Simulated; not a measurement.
`N=[C](O)[AlH2]` + `C=C([SiH3])S` → `N=[C](O)[AlH][SH]` + `C=C[SiH3]`  (redistribution)

Computed with an electronic-structure code on PBE0-D4/def2-TZVP structures; ΔE is electronic, products minus reactants. CBS: MP2 limit from def2 TZ/QZ plus the TZ coupled-cluster correction, frozen cores. Each species was taken in one conformer, which may not be the lowest.

`N=[C](O)[AlH2]`:

```xyz
8

N     1.236   -0.599    0.783
C     0.208    0.097    0.510
O    -0.248    0.960    1.442
Al   -0.788    0.011   -1.206
H     1.489   -1.211    0.011
H     0.342    0.880    2.210
H    -0.174   -1.027   -2.234
H    -2.065    0.890   -1.517
```

`C=C([SiH3])S`:

Cartesian coordinates in Å:
```
C -0.337 -1.218 -0.667
C 0.309 -0.143 -0.213
Si -0.562 1.073 0.918
S 1.972 0.259 -0.590
H -1.369 -1.400 -0.389
H 0.128 -1.948 -1.323
H -0.583 2.425 0.302
H 0.147 1.163 2.221
H -1.948 0.584 1.124
H 2.243 -0.795 -1.382
```

`N=[C](O)[AlH][SH]`:

Z-matrix (Å, degrees):
```
C
O 1 1.358
Al 1 1.980 2 117.8
N 1 1.267 2 126.4 3 -180.0
H 2 0.969 1 109.9 3 180.0
S 3 2.177 1 117.1 2 -0.1
H 3 1.571 1 122.5 2 179.9
H 4 1.027 1 114.0 2 -0.0
H 6 1.346 3 91.9 1 0.0
```

`C=C[SiH3]`:

Z-matrix (Å, degrees):
```
Si
C 1 1.859
H 1 1.488 2 110.8
H 1 1.487 2 109.0 3 -120.3
H 1 1.488 2 110.8 3 119.3
C 2 1.330 1 123.1 3 120.2
H 2 1.089 1 118.8 3 -59.8
H 6 1.087 2 122.2 1 -180.0
H 6 1.087 2 121.7 1 0.0
```

```tsv
species	CCSD(T)/CBS(def2) energy (Eh)
`N=[C](O)[AlH2]`	-412.31574
`C=C([SiH3])S`	-766.53644
`N=[C](O)[AlH][SH]`	-810.14900
`C=C[SiH3]`	-368.76077
```

Q: Work out ΔE.

A: ΔE = (-810.14900) + (-368.76077) − (-412.31574) − (-766.53644) = -0.05759 Eh = -1.57 eV.

Largest T1 diagnostic among the species: 0.015.

In def2-TZVPP, CCSD(T) changes the Hartree–Fock value by +0.10 eV (the triples alone add +0.03 eV) and MP2 changes it by +0.13 eV. From PBE to PBE0 (25 % exact exchange), in def2-TZVPP and without D4, ΔE moves by −0.05 eV. The D4 term adds +0.05 eV with B3LYP and +0.02 eV with PBE0; it sums over pairs of atoms, weighted by their polarisabilities, and B3LYP, whose exchange is more repulsive, gets the larger term.

B3LYP here is the variant with VWN-RPA as its local correlation; programs differ in this.

Wall-clock times of runs on species here (8 to 10 atoms): PBE0-D4/def2-TZVPP single point (4 runs), 1.9 to 4.2 s each on 2 to 4 threads; PBE0-D4/def2-TZVP relaxation (4 runs), 13 to 55 s each on 2 to 4 threads; CCSD(T)/def2-TZVPP single point (4 runs), 19 s to 1.9 min each on 2 to 4 threads; PBE0-D4/def2-TZVP vibrational analysis (3 runs), 65 s to 2.9 min each on 2 threads. They ran on Arm Neoverse V1 or Arm Neoverse V2 (where recorded). Some hosts were shared, so the times are rough. The program was a development build.
